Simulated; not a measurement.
Initial-state core-level shifts of the astatine ion At2+ when its valence configuration changes from [Hg] 6p3. Method: scalar-relativistic Kohn-Sham, r2SCAN, spin-unpolarised, spherical densities, finite nucleus; meta-GGA in the generalised Kohn-Sham scheme; Fermi nuclear charge, rms radius 5.5391 fm; computed with a radial shooting solver on a logarithmic mesh with Libxc functionals. Shifts are changes of the shell-averaged eigenvalues in eV (positive: less bound); the change of the density at the nucleus, which sets a Mossbauer isomer shift, is in e/bohr^3, on a base of 3.805e+06.

valence                          2s       3p       3d       4p  density at nucleus
[Xe] 4f14 5d9 6s2 6p4        -7.568   -7.418   -7.453   -7.219              +112.6
[Xe] 4f14 5d10 6p5           -3.541   -3.569   -3.567   -3.562             -1014.1
[Xe] 4f14 5d10 6s1 6p4       -1.793   -1.807   -1.806   -1.803              -500.5
[Xe] 4f14 5d9.5 6s0.5 6p5    -6.406   -6.355   -6.370   -6.252              -724.0
[Xe] 4f14 5d9 6s1 6p5        -9.306   -9.169   -9.204   -8.964              -420.3
[Xe] 4f14 5d8 6s2 6p5       -15.204  -14.881  -14.956  -14.453              +228.6
[Xe] 4f13 5d10 6s2 6p4      -25.528  -27.660  -27.609  -22.791              +395.4
[Xe] 4f14 5d10 6s1.5 6p3.5   -0.903   -0.909   -0.909   -0.908              -248.6
[Xe] 4f13 5d9 6s2 6p5       -33.315  -35.269  -35.260  -30.155              +514.5

Time and hardware: 10 timed runs behind this took 0.16 to 0.19 s of wall time each (median 0.19 s), on one thread (processor not recorded).
